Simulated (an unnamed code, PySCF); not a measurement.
C5H5Cl, SMILES C(C)#CC(=C)Cl. Atoms are numbered in the order given.

```xyz
11

C      1.6850    -1.3388     0.0000
C      0.4785    -0.7566     0.0000
Cl    -0.9669    -1.7392     0.0000
C      0.2425     0.6446     0.0000
C      0.0230     1.8393     0.0000
C     -0.2376     3.2661     0.0000
H      1.7852    -2.4249     0.0000
H      2.5832    -0.7192     0.0000
H      0.1965     3.7481    -0.8901
H      0.1965     3.7481     0.8901
H     -1.3201     3.4670     0.0000
```

Coordinates come from a PBE0-D3(BJ)/def2-SVP optimisation. This is a generated structure with no PubChem entry under its InChIKey; it may be hypothetical.

Two levels are set side by side: PBE-D3(BJ)/def2-SVP (unnamed code) and PBE0-D3(BJ)/def2-SVP (unnamed code). Each level has its own optimised geometry; the coordinates shown are those of the second. Frequencies come from the Hessian of PySCF at each geometry. Differences are taken from unrounded values.

```json
[
 {"quantity": "mean bond length (Å)", "PBE0-D3(BJ)": "1.266"},
 {"quantity": "bond C1–C2 (Å)", "PBE0-D3(BJ)": "1.340"},
 {"quantity": "bond C2–Cl3 (Å)", "PBE0-D3(BJ)": "1.748"},
 {"quantity": "bond C2–C4 (Å)", "PBE0-D3(BJ)": "1.421"},
 {"quantity": "bond C4–C5 (Å)", "PBE0-D3(BJ)": "1.215"},
 {"quantity": "bond C5–C6 (Å)", "PBE0-D3(BJ)": "1.450"},
 {"quantity": "bond C1–H7 (Å)", "PBE0-D3(BJ)": "1.091"},
 {"quantity": "bond C1–H8 (Å)", "PBE0-D3(BJ)": "1.091"},
 {"quantity": "bond C6–H9 (Å)", "PBE0-D3(BJ)": "1.101"},
 {"quantity": "bond C6–H10 (Å)", "PBE0-D3(BJ)": "1.101"},
 {"quantity": "bond C6–H11 (Å)", "PBE0-D3(BJ)": "1.101"},
 {"quantity": "highest harmonic wavenumber (cm⁻¹)", "PBE0-D3(BJ)": "3305"},
 {"quantity": "mean harmonic wavenumber (cm⁻¹)", "PBE0-D3(BJ)": "1310"},
 {"quantity": "zero-point energy (kcal/mol)", "PBE0-D3(BJ)": "50.57"}
]
```

**Question.** What does PBE-D3(BJ) give, and how far is it from PBE0-D3(BJ)? (An estimate is asked for; the answer gives what the named calculation found.)

**Answer.** 
```tsv
quantity	PBE-D3(BJ)	PBE-D3(BJ) minus PBE0-D3(BJ)
mean bond length (Å)	1.275	0.009
bond C1–C2 (Å)	1.353	0.013
bond C2–Cl3 (Å)	1.768	0.020
bond C2–C4 (Å)	1.420	-0.001
bond C4–C5 (Å)	1.228	0.013
bond C5–C6 (Å)	1.453	0.003
bond C1–H7 (Å)	1.099	0.008
bond C1–H8 (Å)	1.099	0.008
bond C6–H9 (Å)	1.111	0.009
bond C6–H10 (Å)	1.111	0.009
bond C6–H11 (Å)	1.110	0.009
highest harmonic wavenumber (cm⁻¹)	3212	-93
mean harmonic wavenumber (cm⁻¹)	1263	-47
zero-point energy (kcal/mol)	48.74	-1.83
```

GGA bonds tend to be longer and softer than those of functionals with exact exchange. Differences between two approximate levels are no errors against the true value.
